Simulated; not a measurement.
Problem. These are the eigenvalues of the occupied orbitals of an atom or ion with whole-number occupations (eV). Calculated with a radial shooting solver on a logarithmic mesh with Libxc functionals: Dirac Kohn-Sham, LDA (Slater exchange, Perdew-Wang correlation), spin-unpolarised, spherical densities, point nucleus.

1s1/2: -170329.7
2s1/2: -34086.47
2p1/2: -32994.70
2p3/2: -24584.61
3s1/2: -9219.886
3p1/2: -8732.245
3p3/2: -6719.056
3d3/2: -6011.025
3d5/2: -5649.077
4s1/2: -2765.721
4p1/2: -2538.801
4p3/2: -1974.440
4d3/2: -1635.599
4d5/2: -1540.499
4f5/2: -1094.911
4f7/2: -1067.409
5s1/2: -890.2477
5p1/2: -792.5392
5p3/2: -632.4133
5d3/2: -492.6698
5d5/2: -468.5824
6s1/2: -343.5430
6p1/2: -306.2260
5f5/2: -302.8247
5f7/2: -297.5396
6p3/2: -263.1540

Which element is it, and in what charge state? The configuration may be excited. Open shells, if any, fill j = l - 1/2 first.

Solution. Z = 107, bohrium, charge +14: Bh14+ in [Rn] 5f7. The list shows which subshells hold electrons but not how many an open one holds; the 1s level, -6259.5 hartree, gives Z - s = 111.9 by -(Z - s)^2/2, which with screening and relativity narrows Z to a few neighbours, and the depths of the outer levels then fix element, charge and occupations together.

Run time: the calculation behind this needed 0.3 s on one thread (processor not recorded).
